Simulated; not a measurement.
The einsteinium ion Es2.5+, 96.5 electrons, occupied as [Rn] 5f10.5 (fractional occupations, a model configuration). All-electron calculation, Dirac Kohn-Sham, PBEsol, spin-unpolarised, spherical densities, finite nucleus; open shells are shared between the two j in proportion to 2j + 1; Fermi nuclear charge, rms radius 5.85 fm (estimated from 0.836 A^(1/3) + 0.57 fm). Program: a radial shooting solver on a logarithmic mesh with Libxc functionals.

Radial electron density D(r) = 4 pi r^2 rho(r):

r (bohr),D(r) (e/bohr)
0.001224,43.75
0.001645,60.84
0.002212,82.07
0.00295,105.8
0.003966,130.5
0.005332,150.7
0.007169,160.5
0.009562,156.9
0.01286,144.8
0.01728,139.8
0.02305,156.4
0.03099,186.2
0.04167,192.7
0.05602,167.0
0.07472,163.3
0.1005,191.3
0.1351,167.2
0.1816,124.7
0.2422,141.8
0.3256,116.7
0.4378,60.03
0.5886,49.73
0.7851,39.05
1.056,23.02
1.419,13.08
1.893,5.623
2.545,1.342
3.421,0.1578
4.6,0.007940

D(r) has 4 maxima, at r = 0.00764, 0.0379, 0.106, 0.258 bohr, and minima at 0.0162, 0.0663, 0.186 bohr, inside which lie 2.11, 10.78, 30.22 electrons.

Cost: the calculation behind this took 0.34 s on one thread (processor not recorded).
